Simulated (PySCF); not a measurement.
C2H6BF3OSi.
Atom-mapped SMILES: `[F:1][C:2]([F:3])([F:4])[O:5][BH:6][CH2:7][SiH3:8]` (hydrogens: H9 on B6; H10, H11 on C7; H12, H13, H14 on Si8)

Cartesian coordinates in Å at the PBE0-D3(BJ)/def2-SVP level; atoms count from 1:
```xyz
14
C2H6BF3OSi angstrom
F      2.6751    0.9084    1.4208
C      2.3014   -0.3698    1.4723
F      3.3708   -1.1013    1.7219
F      1.4562   -0.5021    2.4948
O      1.7537   -0.7762    0.3130
B      0.5973   -0.2643   -0.2448
C     -0.3034    0.8093    0.4120
Si    -1.8221    0.0138    1.2246
H      0.3231   -0.7791   -1.3016
H     -0.7226    1.4622   -0.3723
H      0.1921    1.4315    1.1723
H     -2.6076   -0.7476    0.2072
H     -2.6880    1.0880    1.7971
H     -1.4165   -0.9188    2.3160
```

Linear response at CAM-B3LYP/def2-SVPD (PySCF, frozen core in the response, non-relativistic).

Static isotropic polarisability: 71.99 au (10.67 Å³), principal values 64.3, 69.1, 82.5 au.

(1) What is the polarisability at 1064 nm and at the sodium D line?

(2) What is the isotropic C6 coefficient between two such molecules, C6 = (3/π)∫α(iω)² dω?

(3) Which effective excitation energy ω̄ makes London's formula C6 = (3/4)α²ω̄ exact here?

(4) What three-body coefficient follows from the one-pole estimate C9 = (3/4)·α·C6?

(5) What molar refraction at the D line follows from R = (4π/3)·N_A·α′, with α′ the polarisability volume?

(6) How many electrons N does the Slater–Kirkwood formula C6 = (3/4)·√N·α^(3/2) need to give this C6?

(7) What n − 1 at the D line would an ideal gas of it have at 273.15 K and 1 atm (2.6868 × 10¹⁹ cm⁻³), by n − 1 = 2π·N·α′?

(8) What does −C6/R⁶ come to at R = 10 Å between centres?

(9) How anisotropic is the static polarisability, by Δα² = ½[(α1 − α2)² + (α2 − α3)² + (α3 − α1)²]?

Answers

(1) 72.54 au at 1064 nm (+0.8 %), 73.84 au at 589.3 nm (+2.6 %). The rise at 589.3 nm is 3.35 times that at 1064 nm; a pure ω² law gives 3.26. The lowest singlet lies at 186 nm, shorter than both wavelengths.

(2) 2232 au (Eh·bohr⁶) by a ten-point quadrature over imaginary frequencies, which is 1330 eV·Å⁶ or 129 J·nm⁶/mol.

(3) ω̄ = 4·C6/(3α²) = 0.574 Eh = 15.6 eV. A one-pole form α(ω) = α/(1 − ω²/ω̄²) fitted to the 1064 nm value gives 13.3 eV. London's choice of the ionisation energy (11.44 eV, ΔSCF at the same level) gives C6 = 1630 au, 27 % too low.

(4) 121000 au. This is an estimate from the two numbers above, not a computed integral.

(5) α′ = 10.94 Å³ gives R = 27.60 cm³/mol, for isolated, non-vibrating species.

(6) N = (4·C6/3)²/α³ = 23.7; the species has 72 electrons in all.

(7) 18.47 × 10⁻⁴, a formal value whether or not that pressure can be reached.

(8) -130 J/mol. This is the leading, orientation-averaged term; C8 and higher terms are left out.

(9) Δα = 16.3 au, or 0.23 of the isotropic value.

One conformer stands for the species.

Cost: the TDDFT CAM-B3LYP/def2-SVPD run behind this (14 atoms in its input) took 5.5 min (wall time) on one thread of Arm Neoverse V2, with a peak memory of 1 GiB. The host was shared, so the time is rough.
